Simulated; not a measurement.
Program: an electronic-structure code.

input.yaml

```yaml
crystal:
  periodic: [false, false, false]
  atoms:
    - { symbol: C, position_ang: [-1.248546, 1.109796, 1.113302] }
    - { symbol: Se, position_ang: [0.342962, 1.483453, 0.028071] }
    - { symbol: C, position_ang: [0.883622, -0.409065, -0.313266] }
    - { symbol: O, position_ang: [2.167391, -0.473412, -0.80907] }
    - { symbol: Se, position_ang: [-0.472496, -1.222537, -1.529465] }
    - { symbol: H, position_ang: [-0.968718, 0.562526, 2.024357] }
    - { symbol: H, position_ang: [-1.984453, 0.536885, 0.53454] }
    - { symbol: H, position_ang: [-1.67274, 2.084168, 1.392767] }
    - { symbol: H, position_ang: [0.860086, -0.94418, 0.645132] }
    - { symbol: H, position_ang: [2.155839, -0.171898, -1.730552] }
    - { symbol: H, position_ang: [0.002452, -2.612838, -1.335216] }
basis:
  gaussian: { orbitals: def2-SVP }
hamiltonian:
  xc: b3lyp
  dispersion: d4
neb:
  order_check: false
  images: 9
  f_tol: 0.05
  max_iterations: 8
  final_atoms:
    - { symbol: C, position_ang: [-1.248546, 1.109796, 1.113302] }
    - { symbol: Se, position_ang: [0.342962, 1.483453, 0.028071] }
    - { symbol: C, position_ang: [0.883622, -0.409065, -0.313266] }
    - { symbol: O, position_ang: [2.167391, -0.473412, -0.80907] }
    - { symbol: Se, position_ang: [-0.472496, -1.222537, -1.529465] }
    - { symbol: H, position_ang: [-0.968718, 0.562526, 2.024357] }
    - { symbol: H, position_ang: [-1.984453, 0.536885, 0.53454] }
    - { symbol: H, position_ang: [-1.67274, 2.084168, 1.392767] }
    - { symbol: H, position_ang: [0.860086, -0.94418, 0.645132] }
    - { symbol: H, position_ang: [2.155839, -0.171898, -1.730552] }
    - { symbol: H, position_ang: [0.002452, -2.612838, -1.335216] }
  initial_path: idpp
```

Launched with:

```bash
$ dft run input.yaml --threads 2 --pin off --max-ram 3072MiB --backend cpu --events-out ev --progress --plain --runs-dir out
```

**Question.** What happens when this is run?

**Answer.** The program refused the input.

```
Error: invalid value for `neb.final_atoms`: is identical to crystal.atoms — the two endpoints must differ for a path to exist
```

Timing: the B3LYP-D4/def2-SVP path search behind this (11 atoms in its input) lasted 0.03 s of wall time on 2 threads of Intel Xeon Platinum 8375C (Ice Lake). The host was shared, so the time is rough. The program was a development build.
